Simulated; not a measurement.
CH6N2Si, SMILES `N[SiH]1CN1`. Charge 0, multiplicity 1.

Cartesian coordinates in Å:
```
N -0.3046 1.2484 1.3466
Si 0.3533 -0.0198 0.4356
C -0.4218 -1.0196 -0.8844
N 0.4454 0.1618 -1.2446
H -1.0350 1.8467 1.0011
H -0.1836 1.3042 2.3427
H 1.4332 -0.6326 1.2419
H -0.0102 -2.0085 -1.0944
H -1.4538 -0.9260 -1.2186
H 1.1770 0.0455 -1.9260
```

Q: List the harmonic frequencies (cm⁻¹, unscaled) at PBE0-D4/def2-TZVP. (An estimate is asked.)

A: the program gave: 155, 241, 260, 350, 433, 613, 691, 719, 769, 803, 899, 910, 1003, 1064, 1112, 1214, 1468, 1570, 2244, 3071, 3142, 3627, 3635, 3730.

Q: Is this a minimum?

A: Yes, all 24 modes are real.

Q: Give the ideal-gas thermochemistry at 298.15 K and 1 bar (rigid rotor, harmonic oscillator; point group C1, symmetry number 1).

A: Zero-point energy 201.7 kJ/mol; H(298) − E = 219.5 kJ/mol; entropy 307.8 J/(mol·K), of which translation 162.6, rotation 103.0, vibration 42.3; G(298) − E = 127.7 kJ/mol.

Q: And at 400, 500, 600, 800 and 1000 K?

A: 
```json
{"T (K)": "400", "H − E (kJ/mol)": "230.3", "S (J/mol/K)": "338.7", "G − E (kJ/mol)": "94.8"}
{"T (K)": "500", "H − E (kJ/mol)": "242.7", "S (J/mol/K)": "366.3", "G − E (kJ/mol)": "59.5"}
{"T (K)": "600", "H − E (kJ/mol)": "256.5", "S (J/mol/K)": "391.5", "G − E (kJ/mol)": "21.6"}
{"T (K)": "800", "H − E (kJ/mol)": "287.4", "S (J/mol/K)": "435.8", "G − E (kJ/mol)": "-61.2"}
{"T (K)": "1000", "H − E (kJ/mol)": "321.3", "S (J/mol/K)": "473.6", "G − E (kJ/mol)": "-152.3"}
```

Wall times of runs on this molecule (10 atoms): PBE0-D4/def2-TZVP relaxation, 34 s; PBE0-D4/def2-TZVP vibrational analysis, 80 s. They ran on 2 threads of Intel Xeon 6975P-C. The hosts were shared, so the times are rough. The program was a development build.
